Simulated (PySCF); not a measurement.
Someone meant to run PBE/3-21G (PySCF) on tetraarsenic (As$_{4}$), singlet, at a GFN2-xTB geometry.

Here is a job for PySCF.
```python
from pyscf import gto, scf, dft

mol = gto.Mole()
mol.atom = '''
As   -0.98818600    0.08569794   -1.07294968
As    0.66338791    1.29259141    0.15556555
As    0.99228668   -1.01989496
As   -0.66748859   -0.35839439    1.24943554
'''
mol.basis = '3-21g'
mol.charge = 0
mol.spin = 0
mol.verbose = 4
mol.build()

mf = dft.RKS(mol)
mf.xc = 'pbe'
mf.kernel()
```

It wrote (shortened):

```
Traceback (most recent call last):
  File "input.py", line 14, in <module>
  File "site-packages/pyscf/gto/mole.py", line 2558, in build
  File "site-packages/pyscf/gto/mole.py", line 394, in format_atom
  File "site-packages/pyscf/gto/mole.py", line 394, in <listcomp>
  File "site-packages/pyscf/gto/mole.py", line 372, in str2atm
ValueError: Coordinates error in As    0.99228668   -1.01989496
```

Task: What went wrong, and how is it mended?

Result: The z coordinate of atom 3 was lost. The program stops before any SCF cycle: `ValueError: Coordinates error in As    0.99228668   -1.01989496`. Mend: give three coordinates.
```diff
 mol.atom = '''
-As   -0.98818600    0.08569794   -1.07294968
-As    0.66338791    1.29259141    0.15556555
-As    0.99228668   -1.01989496
-As   -0.66748859   -0.35839439    1.24943554
+    As   -0.988186    0.085698   -1.072950
+    As    0.663388    1.292591    0.155566
+    As    0.992287   -1.019895   -0.332051
+    As   -0.667489   -0.358394    1.249436
 '''
```
The mended run converges to -8899.12758 Eh.
